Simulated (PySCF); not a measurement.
MgAt⁺ at PBE0

Level: PBE0. PySCF, scalar-relativistic core potentials, basis sets Mg def2-SVPD, At def2-SVPD with ECP60.

```json
{
 "state": "³Π (triplet), unpaired electrons σ ↑, π ↑, a second solution, started from another occupation",
 "bond length": "3.111 Å",
 "harmonic wavenumber": "159 cm⁻¹",
 "force constant": "0.319 mdyn/Å",
 "rotational constant Be": "0.08090 cm⁻¹",
 "anharmonicity ωexe": "0.882 cm⁻¹",
 "vibration–rotation constant αe": "0.000593 cm⁻¹",
 "bond order (Mayer)": "0.45",
 "dipole moment (positive dipole points towards At; it is taken about the centre of mass and depends on that origin)": "-7.87 D"
}
```

Spin–orbit coupling is left out, which matters for elements this heavy, above all for dissociation energies.
